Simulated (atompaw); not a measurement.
# Logarithmic derivatives: Np, PAW (atompaw)

- Element: Np
- Generator: atompaw 4.2.0.5
- Type: PAW
- Functional: PBE
- Relativity: scalar-relativistic
- Frozen core: [Xe] 4f14 5d10
- Valence charge: 15
- Reference configuration: 5f4 6s2 6p6 6d1 7s1.75 7p0 (charge +0.25)
- Partial waves: 6s (bound): rc 2.00 bohr; 7s (bound): rc 1.95 bohr; 6p (bound): rc 1.90 bohr; 7p (bound, empty): rc 2.85 bohr; 6d (bound): rc 3.00 bohr; 6d channel at 0.2 Ry: rc 3.00 bohr; 5f (bound): rc 1.45 bohr; 5f channel at -0.1 Ry: rc 3.00 bohr
- Local potential: bessel scheme, radius 2.40 bohr
- Core correction: smooth core density matched at 1.90 bohr
- Augmentation charge: sinc compensation charge, radius 2.95 bohr; PAW radius 3.00 bohr; waves and projectors: custom rrkj gramschmidtortho

The phase is arctan(r·u′/u) with u = r·R(r), unwrapped; energies in Ry, scanned from -6 to 5 Ry. A pole is an energy at which the radial function vanishes at the test radius. The pseudo phase is shifted by a multiple of π to meet the all-electron one at the reference energy, and phase errors are pseudo minus all-electron; the curves can meet again beyond the range given. Levels narrower than the energy grid can be missing from the lists of poles.

Problem. For each channel, where are the poles, and over which energies does the pseudopotential scatter like the atom?

Solution.

| channel | radius (bohr) | reference energy (Ry) | poles, all-electron | poles, pseudo | unbroken range about the reference energy with phases within 0.05 rad | phase error 1 Ry above the reference energy (rad) |
| --- | --- | --- | --- | --- | --- | --- |
| s | 3.02 | -0.41 | -3.73, 2.24 | -3.73, 2.18 | below 4.0 | -0.002 |
| p | 3.02 | -0.16 | -1.65, 4.03 | -1.65, 4.21 | the whole range | +0.004 |
| d | 3.02 | -0.26 | 0.72 | 0.72 | the whole range | +0.000 |
| f | 3.02 | -0.42 | -0.32, 3.75 | -0.32 | below 0.5 | +0.059 |

Phases in the p channel:

| E (Ry) | all-electron | pseudo |
| --- | --- | --- |
| -6.00 | 1.423 | 1.423 |
| -5.76 | 1.419 | 1.419 |
| -5.52 | 1.415 | 1.415 |
| -5.28 | 1.410 | 1.410 |
| -5.04 | 1.405 | 1.405 |
| -4.80 | 1.400 | 1.400 |
| -4.56 | 1.393 | 1.393 |
| -4.32 | 1.386 | 1.386 |
| -4.08 | 1.378 | 1.378 |
| -3.84 | 1.368 | 1.368 |
| -3.60 | 1.357 | 1.357 |
| -3.36 | 1.342 | 1.342 |
| -3.12 | 1.323 | 1.323 |
| -2.88 | 1.295 | 1.295 |
| -2.64 | 1.251 | 1.251 |
| -2.40 | 1.160 | 1.160 |
| -2.16 | 0.828 | 0.829 |
| -1.92 | -1.086 | -1.086 |
| -1.68 | -1.554 | -1.554 |
| -1.44 | -1.666 | -1.666 |
| -1.20 | -1.724 | -1.724 |
| -0.96 | -1.767 | -1.767 |
| -0.72 | -1.806 | -1.806 |
| -0.48 | -1.849 | -1.849 |
| -0.24 | -1.898 | -1.898 |
| 0.00 | -1.963 | -1.963 |
| 0.24 | -2.054 | -2.054 |
| 0.48 | -2.196 | -2.196 |
| 0.72 | -2.443 | -2.441 |
| 0.96 | -2.890 | -2.883 |
| 1.20 | -3.503 | -3.491 |
| 1.44 | -3.968 | -3.957 |
| 1.68 | -4.226 | -4.217 |
| 1.92 | -4.372 | -4.365 |
| 2.16 | -4.464 | -4.457 |
| 2.40 | -4.527 | -4.520 |
| 2.64 | -4.573 | -4.566 |
| 2.88 | -4.608 | -4.601 |
| 3.12 | -4.637 | -4.629 |
| 3.36 | -4.660 | -4.652 |
| 3.60 | -4.681 | -4.672 |
| 3.84 | -4.699 | -4.689 |
| 4.08 | -4.716 | -4.705 |
| 4.32 | -4.731 | -4.719 |
| 4.56 | -4.746 | -4.732 |
| 4.80 | -4.761 | -4.745 |

Timing: the atompaw run behind this took 10 s of wall time on one thread (processor not recorded).
